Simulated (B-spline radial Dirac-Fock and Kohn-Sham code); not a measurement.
## Re³⁰⁺: L3-M23M23 lines in intermediate coupling

System: the Re³⁰⁺ ion, configuration [Kr] 4d9.

Input of the calculation (task.json; shells as n, l, electrons):

```json
{"items": [{
  "Z": 75,
  "q": 30,
  "cfg": [[1, 0, 2], [2, 0, 2], [2, 1, 6], [3, 0, 2], [3, 1, 6], [3, 2, 10], [4, 0, 2], [4, 1, 6], [4, 2, 9]],
  "A": 187,
  "rrms": 5.3698,
  "do": ["binding", "quiet", "double"]
}]}
```

Command: `python xray_run.py task.json out`

The computed values come from a B-spline atomic structure program: Dirac-Fock ΔSCF + Breit + QED. The two-hole levels come from diagonalising the Coulomb interaction among the jj configurations; intensities are independent-particle Coulomb rates. Kinetic energies are from the vacuum level. Correlation and solid-state effects are left out. Open outer shells are spectators and are not coupled to the holes.

```
kinetic energy (eV)  J  leading jj holes (weight)  leading LS term (weight)  intensity (%)
             3928.2  0                M2M2 (1.00)                ³P0 (0.64)            0.2
             4251.7  2                M2M3 (1.00)                ¹D2 (0.69)           31.0
             4261.7  1                M2M3 (1.00)                ³P1 (1.00)           13.6
             4557.2  0                M3M3 (1.00)                ¹S0 (0.64)           13.0
             4576.5  2                M3M3 (1.00)                ³P2 (0.69)           42.2
```

The strongest line, by its leading LS label ³P2, lies at 4576.5 eV. The mean weight of the leading component is 1.00 in jj and 0.73 in LS coupling, so jj labels describe these levels better.
